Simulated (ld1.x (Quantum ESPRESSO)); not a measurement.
Building the TM potential for La (Z = 57) (PW91, fully relativistic).

ld1.x (Quantum ESPRESSO) 7.5 was run on this input:

```
&input
   title='La', zed=57., rel=2, dft='PW91', iswitch=3,
   config='[Xe] 4f0 5d1 6s1 6p0', rel_dist='average',
   nld=7, rlderiv=2.45, eminld=-5.0, emaxld=5.0, deld=0.02
 /
 &inputp
   pseudotype=2, tm=.true., lloc=2,
   nlcc=.false.,
   file_pseudopw='La.UPF', file_wfcaegen='ae.wfc', file_wfcncgen='nc.wfc', file_beta='beta', file_chi='chi'
 /
4
5S  1  0   2.00   0.00  1.85  1.85  0.0
5P  2  1   6.00   0.00  1.80  1.80  0.0
4F  4  3   0.00   0.00  1.90  1.90  0.0
5D  3  2   1.00   0.00  2.25  2.25  0.0
 &test
   configts(1)='4f0 5s2 5p6 5d1 6s1 6p0'
 /
```

Command:

```bash
ld1.x < La.in > La.out
```

Output (shortened: banner, matrices, multipoles, cross overlaps and the repeated all-electron block are left out):

```
Program LD1 v.7.5
     --------------------------- All-electron run ----------------------------

     La
     dirac relativistic calculation

     atomic number is 57.00
     dft =PW91   lsd =0 sic =0 latt =0  beta=0.20 tr2=1.0E-14
     Exchange-correlation= PW91
                           (   1   4   2   2   0   0   0)
     mesh =1253 r(mesh) = 100.17801 a.u. xmin = -7.00 dx = 0.01250
     1 Ry =  13.60569312 eV, c = 137.03599908

     n l j   nl                  e(Ry)          e(Ha)          e(eV)
     Spin orbit split results
     1 0 0.5 1S 1( 2.00)     -2846.5903     -1423.2951    -38729.8334
     2 0 0.5 2S 1( 2.00)      -453.3341      -226.6671     -6167.9247
     2 1 0.5 2P 1( 2.00)      -427.5794      -213.7897     -5817.5142
     2 1 1.5 2P 1( 4.00)      -397.2034      -198.6017     -5404.2281
     3 0 0.5 3S 1( 2.00)       -97.3016       -48.6508     -1323.8563
     3 1 0.5 3P 1( 2.00)       -86.4435       -43.2218     -1176.1243
     3 1 1.5 3P 1( 4.00)       -80.5239       -40.2620     -1095.5840
     4 0 0.5 4S 1( 2.00)       -19.9927        -9.9964      -272.0150
     4 1 0.5 4P 1( 2.00)       -15.9978        -7.9989      -217.6612
     4 1 1.5 4P 1( 4.00)       -14.7371        -7.3686      -200.5090
     3 2 1.5 3D 1( 4.00)       -61.5007       -30.7504      -836.7601
     3 2 2.5 3D 1( 6.00)       -60.2343       -30.1172      -819.5296
     5 0 0.5 5S 1( 2.00)        -3.2899        -1.6450       -44.7617
     5 1 0.5 5P 1( 2.00)        -2.2045        -1.1023       -29.9938
     5 1 1.5 5P 1( 4.00)        -2.0188        -1.0094       -27.4676
     4 2 1.5 4D 1( 4.00)        -8.1881        -4.0941      -111.4049
     4 2 2.5 4D 1( 6.00)        -7.9693        -3.9846      -108.4277
     4 3 2.5 4F 1( 0.00)        -0.7645        -0.3823       -10.4018
     4 3 3.5 4F 1( 0.00)        -0.7441        -0.3721       -10.1240
     5 2 1.5 5D 1( 0.40)        -0.6376        -0.3188        -8.6753
     5 2 2.5 5D 1( 0.60)        -0.6218        -0.3109        -8.4606
     6 0 0.5 6S 1( 1.00)        -0.6158        -0.3079        -8.3789
     6 1 0.5 6P 1( 0.00)        -0.4131        -0.2066        -5.6208
     6 1 1.5 6P 1( 0.00)        -0.3930        -0.1965        -5.3473
     Averaged results
     1 0     1S 1( 2.00)     -2846.5903     -1423.2951    -38729.8334
     2 0     2S 1( 2.00)      -453.3341      -226.6671     -6167.9247
     2 1     2P 1( 6.00)      -407.3288      -203.6644     -5541.9901
     3 0     3S 1( 2.00)       -97.3016       -48.6508     -1323.8563
     3 1     3P 1( 6.00)       -82.4971       -41.2486     -1122.4308
     4 0     4S 1( 2.00)       -19.9927        -9.9964      -272.0150
     4 1     4P 1( 6.00)       -15.1574        -7.5787      -206.2264
     3 2     3D 1(10.00)       -60.7409       -30.3704      -826.4218
     5 0     5S 1( 2.00)        -3.2899        -1.6450       -44.7617
     5 1     5P 1( 6.00)        -2.0807        -1.0404       -28.3096
     4 2     4D 1(10.00)        -8.0568        -4.0284      -109.6185
     4 3     4F 1( 0.00)        -0.7529        -0.3764       -10.2431
     5 2     5D 1( 1.00)        -0.6282        -0.3141        -8.5465
     6 0     6S 1( 1.00)        -0.6158        -0.3079        -8.3789
     6 1     6P 1( 0.00)        -0.3997        -0.1999        -5.4385

     final scf error:  1.0E-15 reached in  31 iterations

     Etot =  -16996.781263 Ry,   -8498.390632 Ha, -231252.989948 eV

     Ekin =   18190.662280 Ry,    9095.331140 Ha,  247496.568685 eV
     Encl =  -41326.746718 Ry,  -20663.373359 Ha, -562279.033612 eV
     Eh   =    6549.023784 Ry,    3274.511892 Ha,   89104.007859 eV
     Exc  =    -409.720610 Ry,    -204.860305 Ha,   -5574.532879 eV

     normalization and overlap integrals

     s(1S/1S) =  1.000000  <r> =   0.0251  <r2> =    0.0009  r(max) =   0.0161
     s(2S/2S) =  1.000000  <r> =   0.1070  <r2> =    0.0136  r(max) =   0.0914
     s(2P/2P) =  1.000000  <r> =   0.0899  <r2> =    0.0100  r(max) =   0.0694
     s(2P/2P) =  1.000000  <r> =   0.0960  <r2> =    0.0112  r(max) =   0.0748
     s(3S/3S) =  1.000000  <r> =   0.2848  <r2> =    0.0928  r(max) =   0.2610
     s(3P/3P) =  1.000000  <r> =   0.2747  <r2> =    0.0877  r(max) =   0.2483
     s(3P/3P) =  1.000000  <r> =   0.2867  <r2> =    0.0953  r(max) =   0.2578
     s(4S/4S) =  1.000000  <r> =   0.6541  <r2> =    0.4829  r(max) =   0.6108
     s(4P/4P) =  1.000000  <r> =   0.6745  <r2> =    0.5175  r(max) =   0.6184
     s(4P/4P) =  1.000000  <r> =   0.7015  <r2> =    0.5595  r(max) =   0.6421
     s(3D/3D) =  1.000000  <r> =   0.2577  <r2> =    0.0785  r(max) =   0.2085
     s(3D/3D) =  1.000000  <r> =   0.2615  <r2> =    0.0806  r(max) =   0.2111
     s(5S/5S) =  1.000000  <r> =   1.5561  <r2> =    2.7191  r(max) =   1.4112
     s(5P/5P) =  1.000000  <r> =   1.7455  <r2> =    3.4471  r(max) =   1.5403
     s(5P/5P) =  1.000000  <r> =   1.8243  <r2> =    3.7668  r(max) =   1.5991
     s(4D/4D) =  1.000000  <r> =   0.7620  <r2> =    0.6736  r(max) =   0.6666
     s(4D/4D) =  1.000000  <r> =   0.7716  <r2> =    0.6906  r(max) =   0.6750
     s(4F/4F) =  1.000000  <r> =   1.1611  <r2> =    1.7874  r(max) =   0.7367
     s(4F/4F) =  1.000000  <r> =   1.1733  <r2> =    1.8287  r(max) =   0.7460
     s(5D/5D) =  1.000000  <r> =   2.7370  <r2> =    8.7903  r(max) =   2.1586
     s(5D/5D) =  1.000000  <r> =   2.7834  <r2> =    9.0925  r(max) =   2.1857
     s(6S/6S) =  1.000000  <r> =   4.0499  <r2> =   18.3982  r(max) =   3.6037
     s(6P/6P) =  1.000000  <r> =   4.9532  <r2> =   27.5552  r(max) =   4.3468
     s(6P/6P) =  1.000000  <r> =   5.1459  <r2> =   29.6968  r(max) =   4.5129

     ------------------------ End of All-electron run ------------------------

     --------------------- Generating NC pseudopotential ---------------------

      Generating local pot.: lloc=2, j= 1.50, matching radius rcloc =   2.2500

      Generating local pot.: lloc=2, j= 2.50, matching radius rcloc =   2.2500

     Fully relativistic calculation: |psi|^2

     Wfc 5S LC norm =  0.99980006 SC norm =  0.00019869 missing  0.00000125

     Wfc 5P LC norm =  0.99984046 SC norm =  0.00015891 missing  0.00000063

     Wfc 5P LC norm =  0.99985306 SC norm =  0.00014325 missing  0.00000369

     Wfc 4F LC norm =  0.99969103 SC norm =  0.00030895 missing  0.00000002

     Wfc 4F LC norm =  0.99969551 SC norm =  0.00030246 missing  0.00000203

      Wfc   5S  rcut= 1.835  Using Troullier-Martins method

      Wfc   5P  rcut= 1.790  Using Troullier-Martins method

      Wfc   5P  rcut= 1.790  Using Troullier-Martins method

      Wfc   4F  rcut= 1.881  Using Troullier-Martins method

      Wfc   4F  rcut= 1.881  Using Troullier-Martins method

       Warning: n=2, l=0 expected 1 nodes, found 2
       Setting wfc to zero for this iteration
       (This warning will only be printed once per wavefunction)

     ------------------- End of pseudopotential generation -------------------

     Computing logarithmic derivative in   2.46137

       Warning: n=1, l=0 expected 0 nodes, found 2
       Setting wfc to zero for this iteration
       (This warning will only be printed once per wavefunction)

       Warning: n=2, l=1 expected 0 nodes, found 1
       Setting wfc to zero for this iteration
       (This warning will only be printed once per wavefunction)

     Message from routine run_pseudo:
     Warning: convergence not achieved
     Computing logarithmic derivative in   2.46137
     Computing the partial wave expansion
     R is outside the sphere for l=    0 j= 0.50
     R is outside the sphere for l=    1 j= 0.50
     R is outside the sphere for l=    1 j= 1.50
       no projector for channel:   2
       no projector for channel:   2
     R is outside the sphere for l=    3 j= 2.50
     R is outside the sphere for l=    3 j= 3.50

     ---------------------- Testing the pseudopotential ----------------------

     La
     dirac relativistic calculation

     atomic number is 57.00   valence charge is 11.00
     dft =PW91   lsd =0 sic =0 latt =0  beta=0.20 tr2=1.0E-14
     mesh =1253 r(mesh) = 100.17801 xmin = -7.00 dx = 0.01250

     n l  j  nl             e AE (Ry)       e PS (Ry)    De AE-PS (Ry)
     4 3 2.5 4F   1( 0.00)       -0.76452       -0.76451       -0.00001
     4 3 3.5 4F   1( 0.00)       -0.74410       -0.74411        0.00000
     1 0 0.5 5S   1( 2.00)       -3.28992       -3.28993        0.00001
     2 1 0.5 5P   1( 2.00)       -2.20450       -2.20450       -0.00000
     2 1 1.5 5P   1( 4.00)       -2.01883       -2.01885        0.00002
     3 2 1.5 5D   1( 0.40)       -0.63762       -0.62804       -0.00959  !
     3 2 2.5 5D   1( 0.60)       -0.62184       -0.62804        0.00620  !
     2 0 0.5 6S   1( 1.00)       -0.61583       -0.61583        0.00000
     3 1 0.5 6P   1( 0.00)       -0.41312       -0.41725        0.00413
     3 1 1.5 6P   1( 0.00)       -0.39302       -0.40390        0.01088  !

     eps = 2.6E-11  iter =201

     Etot =  -16996.781263 Ry,   -8498.390632 Ha, -231252.989948 eV
     Etotps =   -57.543193 Ry,     -28.771596 Ha,    -782.915019 eV

     Ekin =      14.036932 Ry,       7.018466 Ha,     190.982194 eV
     Encl =    -101.459263 Ry,     -50.729632 Ha,   -1380.423600 eV
     Ehrt =      39.457813 Ry,      19.728906 Ha,     536.850894 eV
     Ecxc =      -7.555400 Ry,      -3.777700 Ha,    -102.796451 eV
     Epseu=      -2.023275 Ry,      -1.011637 Ha,     -27.528055 eV

     ---------------------- End of pseudopotential test ----------------------
```

Generation and configuration tests took about 17 s on one core of a shared server CPU.

Transferability test of the new file with ld1.x, input:

```
&input
   title='La', zed=57., rel=2, dft='PW91', iswitch=2,
   config='[Xe] 4f0 5d1 6s1 6p0', rel_dist='average'
 /
 &test
   file_pseudo='La.UPF', nconf=8,
   configts(1)='4f0 5s2 5p6 5d1 6s1 6p0',
   configts(2)='4f0 5s2 5p6 5d1 6s2 6p0',
   configts(3)='4f0 5s2 5p6 5d1 6s0 6p0',
   configts(4)='4f0 5s2 5p6 5d0 6s0 6p0',
   configts(5)='4f0 5s2 5p6 5d0 6s2 6p1',
   configts(6)='4f0 5s2 5p6 5d1.5 6s1.5 6p0',
   configts(7)='4f1 5s2 5p6 5d1 6s0 6p0',
   configts(8)='4f1 5s2 5p6 5d0 6s2 6p0'
 /
```

```bash
ld1.x < La.test.in > La.test.out
```

Pseudopotential blocks of its output, shortened (energy terms left out; the distinct warnings before each block abridged to one line each):

```
     Warning: convergence not achieved
     Warning: n=1, l=0 expected 0 nodes, found 2
     Warning: n=2, l=0 expected 1 nodes, found 2
     Warning: n=2, l=1 expected 0 nodes, found 1
     ---------------------- Testing the pseudopotential ----------------------

     n l  j  nl             e AE (Ry)       e PS (Ry)    De AE-PS (Ry)
     4 3 2.5 4F   1( 0.00)       -0.76452       -0.76451       -0.00001
     4 3 3.5 4F   1( 0.00)       -0.74410       -0.74411        0.00000
     1 0 0.5 5S   1( 2.00)       -3.28992       -3.28993        0.00001
     2 1 0.5 5P   1( 2.00)       -2.20450       -2.20450       -0.00000
     2 1 1.5 5P   1( 4.00)       -2.01883       -2.01885        0.00002
     3 2 1.5 5D   1( 0.40)       -0.63762       -0.62804       -0.00959  !
     3 2 2.5 5D   1( 0.60)       -0.62184       -0.62804        0.00620  !
     2 0 0.5 6S   1( 1.00)       -0.61583       -0.61583        0.00000
     3 1 0.5 6P   1( 0.00)       -0.41312       -0.41725        0.00413
     3 1 1.5 6P   1( 0.00)       -0.39302       -0.40390        0.01088  !

     eps = 5.2E-11  iter =201

     Etot =  -16996.781263 Ry,   -8498.390632 Ha, -231252.989948 eV
     Etotps =   -57.543193 Ry,     -28.771596 Ha,    -782.915019 eV

     ---------------------- End of pseudopotential test ----------------------

          Warning: convergence not achieved
     Warning: n=3, l=1 expected 1 nodes, found 2
     Warning: n=4, l=3 expected 0 nodes, found 2
     ---------------------- Testing the pseudopotential ----------------------

     n l  j  nl             e AE (Ry)       e PS (Ry)    De AE-PS (Ry)
     4 3 2.5 4F   1( 0.00)       -0.33568       -0.33568        0.00000
     4 3 3.5 4F   1( 0.00)       -0.31538       -0.31538        0.00000
     1 0 0.5 5S   1( 2.00)       -2.86133       -1.57452       -1.28681  !
     2 1 0.5 5P   1( 2.00)       -1.77689       -0.01057       -1.76632  !
     2 1 1.5 5P   1( 4.00)       -1.59181       -0.00371       -1.58810  !
     3 2 1.5 5D   1( 0.40)       -0.23788       -0.00000       -0.23788  !
     3 2 2.5 5D   1( 0.60)       -0.22405       -0.00000       -0.22405  !
     2 0 0.5 6S   1( 2.00)       -0.27319       -0.08196       -0.19123  !
     3 1 0.5 6P   1( 0.00)       -0.11043       -0.11043        0.00000
     3 1 1.5 6P   1( 0.00)       -0.09789       -0.09789        0.00000

     eps = 8.3E-02  iter =201

     Etot =  -16997.222778 Ry,   -8498.611389 Ha, -231258.997066 eV
     Etotps =    -3.493331 Ry,      -1.746665 Ha,     -47.529189 eV
     dEtot_ae =      -0.441515 Ry
     dEtot_ps =      54.049862 Ry,   Delta E=     -54.491377 Ry

     ---------------------- End of pseudopotential test ----------------------

          Warning: convergence not achieved
     ---------------------- Testing the pseudopotential ----------------------

     n l  j  nl             e AE (Ry)       e PS (Ry)    De AE-PS (Ry)
     4 3 2.5 4F   1( 0.00)       -1.26567       -0.76451       -0.50116  !
     4 3 3.5 4F   1( 0.00)       -1.24504       -0.74411       -0.50093  !
     1 0 0.5 5S   1( 2.00)       -3.78943       -3.28993       -0.49950  !
     2 1 0.5 5P   1( 2.00)       -2.70039       -2.20450       -0.49589  !
     2 1 1.5 5P   1( 4.00)       -2.51290       -2.01885       -0.49405  !
     3 2 1.5 5D   1( 0.40)       -1.09405       -0.62804       -0.46601  !
     3 2 2.5 5D   1( 0.60)       -1.07616       -0.62804       -0.44813  !
     2 0 0.5 6S   1( 0.00)       -1.00112       -1.00112        0.00000
     3 1 0.5 6P   1( 0.00)       -0.76261       -0.41725       -0.34536  !
     3 1 1.5 6P   1( 0.00)       -0.73492       -0.40390       -0.33102  !

     eps = 2.9E-09  iter =201

     Etot =  -16995.979162 Ry,   -8497.989581 Ha, -231242.076796 eV
     Etotps =   -56.927358 Ry,     -28.463679 Ha,    -774.536169 eV
     dEtot_ae =       0.802102 Ry
     dEtot_ps =       0.615834 Ry,   Delta E=       0.186268 Ry

     ---------------------- End of pseudopotential test ----------------------

          Warning: convergence not achieved
     ---------------------- Testing the pseudopotential ----------------------

     n l  j  nl             e AE (Ry)       e PS (Ry)    De AE-PS (Ry)
     4 3 2.5 4F   1( 0.00)       -2.02561       -1.48629       -0.53932  !
     4 3 3.5 4F   1( 0.00)       -2.00437       -1.46534       -0.53903  !
     1 0 0.5 5S   1( 2.00)       -4.53433       -4.00296       -0.53137  !
     2 1 0.5 5P   1( 2.00)       -3.42744       -2.90166       -0.52578  !
     2 1 1.5 5P   1( 4.00)       -3.23218       -2.70892       -0.52326  !
     3 2 1.5 5D   1( 0.00)       -1.73444       -1.23308       -0.50137  !
     3 2 2.5 5D   1( 0.00)       -1.71281       -1.23308       -0.47973  !
     2 0 0.5 6S   1( 0.00)       -1.50722       -1.50722        0.00000
     3 1 0.5 6P   1( 0.00)       -1.20665       -0.83080       -0.37586  !
     3 1 1.5 6P   1( 0.00)       -1.16474       -0.81583       -0.34891  !

     eps = 9.4E-11  iter =201

     Etot =  -16994.582142 Ry,   -8497.291071 Ha, -231223.069376 eV
     Etotps =   -56.003415 Ry,     -28.001707 Ha,    -761.965273 eV
     dEtot_ae =       2.199122 Ry
     dEtot_ps =       1.539778 Ry,   Delta E=       0.659344 Ry

     ---------------------- End of pseudopotential test ----------------------

          Warning: convergence not achieved
     ---------------------- Testing the pseudopotential ----------------------

     n l  j  nl             e AE (Ry)       e PS (Ry)    De AE-PS (Ry)
     4 3 2.5 4F   1( 0.00)       -0.55745       -0.55745        0.00000
     4 3 3.5 4F   1( 0.00)       -0.53675       -0.53675        0.00000
     1 0 0.5 5S   1( 2.00)       -3.07890       -3.81443        0.73552  !
     2 1 0.5 5P   1( 2.00)       -1.98391       -2.71531        0.73140  !
     2 1 1.5 5P   1( 4.00)       -1.79417       -2.52356        0.72939  !
     3 2 1.5 5D   1( 0.00)       -0.38439       -0.34712       -0.03727  !
     3 2 2.5 5D   1( 0.00)       -0.36786       -0.34712       -0.02074  !
     2 0 0.5 6S   1( 2.00)       -0.36081       -0.36081        0.00000
     3 1 0.5 6P   1( 0.33)       -0.17266       -0.00000       -0.17266  !
     3 1 1.5 6P   1( 0.67)       -0.15580       -0.00000       -0.15580  !

     eps = 2.2E-09  iter =201

     Etot =  -16997.053173 Ry,   -8498.526587 Ha, -231256.689470 eV
     Etotps =   -56.762710 Ry,     -28.381355 Ha,    -772.296011 eV
     dEtot_ae =      -0.271910 Ry
     dEtot_ps =       0.780483 Ry,   Delta E=      -1.052393 Ry

     ---------------------- End of pseudopotential test ----------------------

          Warning: convergence not achieved
     ---------------------- Testing the pseudopotential ----------------------

     n l  j  nl             e AE (Ry)       e PS (Ry)    De AE-PS (Ry)
     4 3 2.5 4F   1( 0.00)       -0.27364       -0.27364        0.00000
     4 3 3.5 4F   1( 0.00)       -0.25348       -0.25348        0.00000
     1 0 0.5 5S   1( 2.00)       -2.80007       -2.19198       -0.60809  !
     2 1 0.5 5P   1( 2.00)       -1.71935       -0.00657       -1.71277  !
     2 1 1.5 5P   1( 4.00)       -1.53589       -0.01606       -1.51983  !
     3 2 1.5 5D   1( 0.60)       -0.20073       -0.00000       -0.20073  !
     3 2 2.5 5D   1( 0.90)       -0.18781       -0.00000       -0.18781  !
     2 0 0.5 6S   1( 1.50)       -0.25209       -0.02269       -0.22940  !
     3 1 0.5 6P   1( 0.00)       -0.09786       -0.09786        0.00000
     3 1 1.5 6P   1( 0.00)       -0.08667       -0.08667        0.00000

     eps = 7.9E-02  iter =201

     Etot =  -16997.197014 Ry,   -8498.598507 Ha, -231258.646517 eV
     Etotps =    -4.859737 Ry,      -2.429869 Ha,     -66.120091 eV
     dEtot_ae =      -0.415750 Ry
     dEtot_ps =      52.683456 Ry,   Delta E=     -53.099206 Ry

     ---------------------- End of pseudopotential test ----------------------

          Warning: convergence not achieved
     ---------------------- Testing the pseudopotential ----------------------

     n l  j  nl             e AE (Ry)       e PS (Ry)    De AE-PS (Ry)
     4 3 2.5 4F   1( 0.43)       -0.28135       -0.00000       -0.28135  !
     4 3 3.5 4F   1( 0.57)       -0.26526       -0.00000       -0.26526  !
     1 0 0.5 5S   1( 2.00)       -2.92276       -2.50510       -0.41766  !
     2 1 0.5 5P   1( 2.00)       -1.88207       -1.46727       -0.41480  !
     2 1 1.5 5P   1( 4.00)       -1.71330       -1.29996       -0.41334  !
     3 2 1.5 5D   1( 0.40)       -0.45960       -0.08774       -0.37186  !
     3 2 2.5 5D   1( 0.60)       -0.44818       -0.08774       -0.36044  !
     2 0 0.5 6S   1( 0.00)       -0.51543       -0.51543        0.00000
     3 1 0.5 6P   1( 0.00)       -0.34366       -0.10310       -0.24056  !
     3 1 1.5 6P   1( 0.00)       -0.32856       -0.09857       -0.22999  !

     eps = 1.7E-10  iter =201

     Etot =  -16996.711678 Ry,   -8498.355839 Ha, -231252.043193 eV
     Etotps =   -57.297883 Ry,     -28.648942 Ha,    -779.577415 eV
     dEtot_ae =       0.069585 Ry
     dEtot_ps =       0.245309 Ry,   Delta E=      -0.175724 Ry

     ---------------------- End of pseudopotential test ----------------------

          Warning: convergence not achieved
     ---------------------- Testing the pseudopotential ----------------------

     n l  j  nl             e AE (Ry)       e PS (Ry)    De AE-PS (Ry)
     4 3 2.5 4F   1( 0.43)       -0.01813       -0.00212       -0.01601  !
     4 3 3.5 4F   1( 0.57)       -0.00201       -0.00031       -0.00170
     1 0 0.5 5S   1( 2.00)       -2.65771       -4.00296        1.34525  !
     2 1 0.5 5P   1( 2.00)       -1.60965       -2.90166        1.29200  !
     2 1 1.5 5P   1( 4.00)       -1.43803       -2.70892        1.27089  !
     3 2 1.5 5D   1( 0.00)       -0.18094       -0.18387        0.00293
     3 2 2.5 5D   1( 0.00)       -0.17032       -0.12751       -0.04281  !
     2 0 0.5 6S   1( 2.00)       -0.26023       -0.26023        0.00000
     3 1 0.5 6P   1( 0.00)       -0.11127       -0.12376        0.01249  !
     3 1 1.5 6P   1( 0.00)       -0.10021       -0.12542        0.02521  !

     eps = 5.5E-11  iter =201

     Etot =  -16999.547972 Ry,   -8499.773986 Ha, -231290.632935 eV
     Etotps =   -56.524950 Ry,     -28.262475 Ha,    -769.061119 eV
     dEtot_ae =      -2.766708 Ry
     dEtot_ps =       1.018243 Ry,   Delta E=      -3.784951 Ry

     ---------------------- End of pseudopotential test ----------------------
```
